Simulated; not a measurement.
Results of a calculation; reference values are marked as such.
Ionisation ladder of thallium, from Tl I to Tl XXII. Each ion is in the ground configuration listed by NIST, and IE = E(next ion) - E(this ion). Code: a radial shooting solver on a logarithmic mesh with Libxc functionals. Model: Dirac Kohn-Sham, exchange-only PBE, spin-unpolarised, spherical densities, finite nucleus; open shells fill j = l - 1/2 first; Fermi nuclear charge, rms radius 5.4759 fm.

| species | configuration | E (hartree) | IE, Delta-SCF (eV) | IE, NIST (eV) | kind | error (eV) |
|---|---|---|---|---|---|---|
| Tl I | [Hg] 6p1 | -20278.6323 | 5.359 | 6.108 | exp. | -0.750 |
| Tl II | [Hg] | -20278.4354 | 19.921 | 20.428 | exp. | -0.507 |
| Tl III | [Xe] 4f14 5d10 6s1 | -20277.7033 | 29.344 | 29.852 | exp. | -0.508 |
| Tl IV | [Xe] 4f14 5d10 | -20276.6249 | 49.478 | 51.14 | exp. | -1.662 |
| Tl V | [Xe] 4f14 5d9 | -20274.8066 | 64.859 | 62.6 | exp. | +2.259 |
| Tl VI | [Xe] 4f14 5d8 | -20272.4231 | 81.097 | 80 | theory | +1.097 |
| Tl VII | [Xe] 4f14 5d7 | -20269.4428 | 98.101 | 98 | theory | +0.201 |
| Tl VIII | [Xe] 4f14 5d6 | -20265.8377 | 115.80 | 116 | theory | -0.2 |
| Tl IX | [Xe] 4f14 5d5 | -20261.5820 | 134.15 | 135 | theory | -0.9 |
| Tl X | [Xe] 4f14 5d4 | -20256.6523 | 156.54 | 158 | theory | -1.5 |
| Tl XI | [Xe] 4f14 5d3 | -20250.8996 | 176.40 | 177 | theory | -0.6 |
| Tl XII | [Xe] 4f14 5d2 | -20244.4171 | 196.78 | 198 | theory | -1.2 |
| Tl XIII | [Xe] 4f14 5d1 | -20237.1855 | 217.67 | 218 | semi-emp. | -0.6 |
| Tl XIV | [Xe] 4f14 | -20229.1861 | 304.78 | 307 | semi-emp. | -2.1 |
| Tl XV | [Kr] 4d10 4f14 5s2 5p5 | -20217.9857 | 328.80 | 340 | theory | -11.2 |
| Tl XVI | [Kr] 4d10 4f14 5s2 5p4 | -20205.9027 | 353.16 | 366 | theory | -12.8 |
| Tl XVII | [Kr] 4d10 4f14 5s2 5p3 | -20192.9244 | 377.85 | 392 | theory | -14.1 |
| Tl XVIII | [Kr] 4d10 4f14 5s2 5p2 | -20179.0385 | 431.29 | 439 | theory | -7.7 |
| Tl XIX | [Kr] 4d10 4f14 5s2 5p1 | -20163.1889 | 458.26 | 467 | theory | -8.7 |
| Tl XX | [Kr] 4d10 4f14 5s2 | -20146.3481 | 552.85 | 520 | theory | +32.9 |
| Tl XXI | [Kr] 4d10 4f13 5s2 | -20126.0312 | 564.67 | 570 | theory | -5.3 |
| Tl XXII | [Kr] 4d10 4f13 5s1 | -20105.2798 | 593.74 | 600 | theory | -6.3 |

Reference values: NIST Atomic Spectra Database (exp. = measured, semi-emp. = semi-empirical, theory = theoretical value adopted there). Errors are taken from the NIST values before rounding. The ionisation energy per charge of the ion left behind rises most, in proportion, at Tl II ([Hg]), from 5.359 to 9.961 eV. Against the entries that are not theoretical the mean signed error is -2.4 % and the largest -12.3 %. Spin polarisation and multiplet splitting are left out, so open shells lie too high by an amount that depends on their filling.

Beside tabulated values, note that spin-unpolarised runs miss the spin-polarisation part of the exchange energy of open shells.

Cost: 23 timed runs behind this took 0.12 to 3.7 s of wall time each (median 0.16 s), on one thread (processor not recorded).
